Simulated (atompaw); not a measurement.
Pseudopotential generation for V: PAW (atompaw), PBE, scalar-relativistic.

Input for atompaw 4.2.0.5:

```
V 23
GGA-PBE scalarrelativistic loggrid 1500 logderivrange -8 5 326
4 4 3 0 0 0
4 0 0.5
4 1 0
3 2 3
0 0 0
c
c
v
v
c
v
v
v
2
1.85 1.55 1.60 1.10
n
n
y
0.6
n
custom polynom2 7 10 vanderbiltortho besselshape
3 0 troulliermartins
1.00
1.85
1.75
1.85
1.85
1.85
PWSCFOUT
UPFDX 0.0125d0 UPFXMIN -7.d0 UPFZMESH 23.d0
END
```

Command:

```bash
atompaw < V.input > V.log
```

The program printed (summary file):

```
Completed calculations for V (AE)

 Exchange-correlation type: GGA, Perdew-Burke-Ernzerhof

 Radial integration grid is logarithmic
 r0 =   3.5730895E-04 h =   8.2181060E-03   n =      1500 rmax =   8.0000000E+01

 Scalar relativistic calculation

 AEatom converged in  29 iterations
   nz     =  23.00
   delta  =       6.245533514601E-17

 All Electron Orbital energies:
  n  l      occupancy      energy
  1  0      2.0000000E+00 -3.9518482E+02
  2  0      2.0000000E+00 -4.5161616E+01
  3  0      2.0000000E+00 -6.0377642E+00
  4  0      5.0000000E-01 -1.0485428E+00
  2  1      6.0000000E+00 -3.7851558E+01
  3  1      6.0000000E+00 -4.1131825E+00
  4  1      0.0000000E+00 -7.2273973E-01
  3  2      3.0000000E+00 -1.2371778E+00

 Total energy
   Total                    :    -1896.98008487727157

 ---
 Completed calculations for V (SC)

 Exchange-correlation type: GGA, Perdew-Burke-Ernzerhof

 Radial integration grid is logarithmic
 r0 =   3.5730895E-04 h =   8.2181060E-03   n =      1500 rmax =   8.0000000E+01

 Scalar relativistic calculation

 SCatom converged in   3 iterations
   nz     =  23.00
   delta  =       4.206595647789E-17

 Valence Electron Orbital energies:
  n  l      occupancy      energy
   3  0      2.0000000E+00 -6.0377642E+00
   4  0      5.0000000E-01 -1.0485428E+00
   3  1      6.0000000E+00 -4.1131825E+00
   4  1      0.0000000E+00 -7.2273973E-01
   3  2      3.0000000E+00 -1.2371778E+00

 Total energy
   Total                    :    -1896.98008487732045
   Valence                  :     -212.38542113563676

 PAW parameters:
       lmax =            2
         rc =    1.8551136906029022
        irc =         1042
   rc_shape =    1.5610044248963681
    rc_vloc =    1.5999771827170324
    rc_core =    1.1052534403145364
   Vloc: Norm-conserving Troullier-Martins with l= 3;e=   0.0000E+00
   Projector type: improved polynomial pseudization + Vanderbilt ortho.
   Bessel compensation charge shape zeroed at   1.5610E+00

 Number of basis functions     6
 No.   n  nodes  l      Energy         Cp coeff         Occ
  1    3    2    0   -0.6037764E+01  0.6080540E+00  0.2000000E+01
  2    4    3    0   -0.1048543E+01  0.9656684E+01  0.5000000E+00
  3    3    1    1   -0.4113182E+01  0.6962962E+00  0.6000000E+01
  4    4    2    1   -0.7227397E+00 -0.1119407E+01  0.0000000E+00
  5    3    0    2   -0.1237178E+01 -0.8115411E+00  0.3000000E+01
  6  999    1    2    0.6000000E+00 -0.1415862E+01  0.0000000E+00

 Eigenvalues of overlap operator (in the basis of projectors):
    1        6.17823871E-01
    2        2.06717301E+00
    3        3.30723249E+00
    4        4.50330171E+01
    5        2.56370266E+02
    6        1.05931671E+03

 Orbital leakage outside PAW augmentation regions
   orb  is_core?  %out_of_sphere
   1 0    T           0.00
   2 0    T           0.00
   3 0    F           1.88
   4 0    F          87.95
   2 1    T           0.00
   3 1    F           4.05
   4 1    F          93.94
   3 2    F          20.41

 Summary of PAW energies
   Total valence energy     :   -212.38598795116042
   Smooth energy            :     29.22492713124584
   One center               :   -241.61091508240625
   Smooth kinetic           :     25.80124669534340
   Vloc energy              :    -10.35223701835409
   Smooth exch-corr         :     -8.79472941177923
   One-center xc            :    -80.92030043350934
```

The run took about 1.8 s on one core of a shared server CPU.
